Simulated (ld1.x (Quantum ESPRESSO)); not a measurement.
## LDA (PZ) PAW dataset for No, scalar-relativistic all-electron reference.

- Element: nobelium (No)
- Generator: ld1.x (Quantum ESPRESSO) 7.5
- Type: PAW
- Functional: LDA (PZ)
- Relativity: scalar-relativistic
- Frozen core: [Xe] 4f14 5d10
- Valence charge: 24
- Reference configuration: 5f13 6s2 6p6 6d1 7s2 7p0
- Partial waves: 6s (bound): rcut 1.50, rcutus 1.80 bohr; 7s (bound): rcut 1.50, rcutus 1.80 bohr; 6p (bound): rcut 2.00, rcutus 2.15 bohr; 7p (bound, empty): rcut 2.00, rcutus 2.15 bohr; 6d (bound): rcut 2.55, rcutus 2.80 bohr; 6d channel at 0.7 Ry: rcut 2.55, rcutus 2.80 bohr; 5f (bound): rcut 0.75, rcutus 0.90 bohr; 5f channel at 1.7 Ry: rcut 0.75, rcutus 0.90 bohr
- Local potential: all-electron potential smoothed inside 1.10 bohr (lloc = -2)
- Core correction: Bessel-smoothed model core inside 0.50 bohr
- Augmentation charge: PSQ, inside the norm-conserving radii

All-electron outer shells of the reference configuration (LDA (PZ), scalar-relativistic, ld1.x):

```json
{"shell": "5p", "level (eV)": "-308.63", "outermost node (bohr)": "0.35", "outermost maximum (bohr)": "0.59"}
{"shell": "5d", "level (eV)": "-152.63", "outermost node (bohr)": "0.36", "outermost maximum (bohr)": "0.65"}
{"shell": "6s", "level (eV)": "-68.94", "outermost node (bohr)": "0.64", "outermost maximum (bohr)": "1.09"}
{"shell": "6p", "level (eV)": "-29.43", "outermost node (bohr)": "0.73", "outermost maximum (bohr)": "1.33"}
{"shell": "5f", "level (eV)": "-11.13", "outermost node (bohr)": "0.36", "outermost maximum (bohr)": "0.78"}
{"shell": "7s", "level (eV)": "-5.27", "outermost node (bohr)": "1.43", "outermost maximum (bohr)": "2.93"}
{"shell": "6d", "level (eV)": "-1.58", "outermost node (bohr)": "0.87", "outermost maximum (bohr)": "2.14"}
{"shell": "7p", "level (eV)": "-1.16", "outermost node (bohr)": "1.89", "outermost maximum (bohr)": "4.60"}
```

(1) Is the overlap operator S = 1 + Σ q|β⟩⟨β| positive definite (Bessel basis up to 400 Ry)?

(2) Tests: 5f14 6s2 6p6 6d0 7s2 7p0; 5f14 6s2 6p6 6d0 7s1 7p0; 5f14 6s2 6p6 6d0 7s0 7p0; 5f14 6s1 6p6 6d0 7s2 7p0; 5f13 6s2 6p6 6d0 7s0 7p0; 5f14 6s2 6p6 6d0.5 7s1.5 7p0; 5f14 6s2 6p6 6d0 7s1.5 7p0. Which has the largest error in its energy relative to the reference configuration, and how large is it?

Answers

(1) No: its lowest eigenvalue is -0.370, in the d channel, so the generalised eigenproblem breaks down once the basis is large enough.

(2) 5f14 6s1 6p6 6d0 7s2 7p0, with -155 meV (all-electron minus pseudo) on +62.75 eV.

The ghost test of this file was not conclusive. Its overlap operator is not positive definite in a basis up to 400 Ry (lowest eigenvalue s -0.12, d -0.37), so the file is unfit for use: the generalised eigenproblem breaks down once the basis is large enough, and its test numbers describe a broken file.

Timing: the calculation behind this took 4.1 s on one thread (processor not recorded).
